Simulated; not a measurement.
Methyldiphenylsulfonium nonaflate (C17H13F9O3S2). Total charge 0; triplet. Geometry r2SCAN-D4/def2-SVP, that of the neutral singlet; atoms count from 1.

```xyz
44

C     1.021    1.881   -1.703
S     0.843    0.806   -0.258
C     1.504   -0.749   -0.832
C     2.675   -0.874   -1.592
C     3.058   -2.143   -2.029
C     2.273   -3.261   -1.719
C     1.098   -3.117   -0.976
C     0.700   -1.854   -0.529
C     2.085    1.496    0.851
C     3.321    0.908    1.137
C     4.157    1.531    2.070
C     3.759    2.713    2.699
C     2.509    3.275    2.416
C     1.653    2.663    1.500
H     2.075    1.966   -1.994
H     0.584    2.840   -1.394
H     0.382    1.425   -2.470
H     3.284   -0.001   -1.841
H     3.970   -2.258   -2.620
H     2.576   -4.250   -2.072
H     0.474   -3.987   -0.752
H    -0.233   -1.713    0.021
H     3.626   -0.025    0.659
H     5.126    1.080    2.305
H     4.421    3.193    3.426
H     2.186    4.188    2.924
H     0.653    3.062    1.291
O    -3.517    2.067   -1.098
S    -2.253    1.549   -0.576
O    -1.560    0.524   -1.416
O    -1.316    2.552    0.010
C    -2.738    0.558    0.936
F    -1.661   -0.153    1.371
F    -3.089    1.410    1.917
C    -3.920   -0.427    0.778
F    -5.051    0.270    0.608
F    -4.013   -1.116    1.949
C    -3.818   -1.476   -0.356
F    -4.046   -0.890   -1.535
F    -2.587   -2.041   -0.354
C    -4.831   -2.643   -0.210
F    -4.850   -3.335   -1.351
F    -4.473   -3.466    0.774
F    -6.057   -2.182    0.032
```

Single mean-field runs in def2-TZVP are fitted with def2-universal-jkfit. At PBE0-D4/def2-TZVP a singlet of charge 0 lies 4.02 eV below the triplet at the same geometry.

(1) Estimate the Mulliken populations of the heavy atoms from the PBE0/def2-TZVP orbitals of the program.

(2) Where does the spin sit?

(3) And the Mayer bond orders between heavy atoms (over 0.3)?

Answers

(1) 
| atom | charge (e) | spin (α − β) |
| --- | --- | --- |
| C1 | -0.39 | 0.03 |
| S2 | 0.26 | 0.00 |
| C3 | 0.16 | 0.53 |
| C4 | -0.27 | 0.67 |
| C5 | -0.12 | -0.25 |
| C6 | -0.11 | 0.63 |
| C7 | -0.08 | 0.63 |
| C8 | -0.13 | -0.19 |
| C9 | 0.16 | 0.03 |
| C10 | -0.19 | 0.01 |
| C11 | -0.12 | 0.00 |
| C12 | -0.11 | 0.00 |
| C13 | -0.12 | 0.00 |
| C14 | -0.23 | 0.00 |
| O28 | -0.45 | 0.00 |
| S29 | 0.83 | 0.00 |
| O30 | -0.53 | 0.00 |
| O31 | -0.54 | 0.00 |
| C32 | 0.25 | 0.00 |
| F33 | -0.18 | 0.00 |
| F34 | -0.14 | 0.00 |
| C35 | 0.26 | 0.00 |
| F36 | -0.13 | 0.00 |
| F37 | -0.16 | 0.00 |
| C38 | 0.27 | 0.00 |
| F39 | -0.12 | 0.00 |
| F40 | -0.17 | 0.00 |
| C41 | 0.41 | 0.00 |
| F42 | -0.14 | 0.00 |
| F43 | -0.14 | 0.00 |
| F44 | -0.13 | 0.00 |
Mulliken values depend strongly on the basis.

(2) Summed by element: C 2.09, S 0.00, H -0.10, O 0.00, F 0.00, of 2 unpaired in all. Largest on single atoms: C4 0.67, C6 0.63, C7 0.63.

(3) C1–S2 0.96 (1.81 Å); S2–C3 1.03 (1.78 Å); S2–C9 0.93 (1.80 Å); C3–C4 0.90 (1.40 Å); C3–C8 1.40 (1.40 Å); C4–C5 1.44 (1.40 Å); C5–C6 1.45 (1.40 Å); C6–C7 0.97 (1.40 Å); C7–C8 1.45 (1.40 Å); C9–C10 1.37 (1.40 Å); C9–C14 1.38 (1.40 Å); C10–C11 1.44 (1.40 Å); C11–C12 1.42 (1.40 Å); C12–C13 1.41 (1.40 Å); C13–C14 1.43 (1.40 Å); O28–S29 1.89 (1.46 Å); S29–O30 1.58 (1.50 Å); S29–O31 1.62 (1.49 Å); S29–C32 0.81 (1.87 Å); C32–F33 1.04 (1.36 Å); C32–F34 1.12 (1.35 Å); C32–C35 0.95 (1.55 Å); C35–F36 1.14 (1.34 Å); C35–F37 1.08 (1.36 Å); C35–C38 0.94 (1.55 Å); C38–F39 1.14 (1.34 Å); C38–F40 1.04 (1.35 Å); C38–C41 0.95 (1.55 Å); C41–F42 1.16 (1.33 Å); C41–F43 1.17 (1.33 Å); C41–F44 1.17 (1.33 Å).
